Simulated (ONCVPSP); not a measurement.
# PBEsol ONCV dataset for H, scalar-relativistic all-electron reference.

- Element: hydrogen (H)
- Generator: ONCVPSP 4.0.1
- Type: optimised norm-conserving Vanderbilt (ONCV)
- Functional: PBEsol
- Relativity: scalar-relativistic
- Frozen core: none
- Valence charge: 1
- Reference configuration: 1s1
- Partial waves: 1s: rc 1.00 bohr, ncon 4, nbas 8, qcut 5.1 1/bohr, 1 projector; p scattering state at 0.46 Ha: rc 1.05 bohr, ncon 3, nbas 6, qcut 7.2 1/bohr, 2 projectors, debl 3.5 Ha
- Local potential: polynomial inside 0.75 bohr (lpopt 5, dvloc0 3 Ha)
- Core correction: none

All-electron outer shells of the reference configuration (PBEsol, scalar-relativistic, ld1.x):

```tsv
shell	level (eV)	outermost node (bohr)	outermost maximum (bohr)
1s	-6.33	–	1.05
```

Task: Does the generator finish with these settings?

Result: Yes, a potential is produced and its reference levels are reproduced.

Task: Estimate the cutoffs (Ha) at which the residual kinetic energy of the hardest occupied pseudo-wave falls to 1 and 0.1 mHa per electron.

Result: 16 Ha and 139 Ha.

Task: Does the potential have ghost states?

Result: No bound ghost flagged; no localised positive-energy state flagged.

Cost: the ONCVPSP run behind this took 0.99 s (wall time) on one thread (processor not recorded).
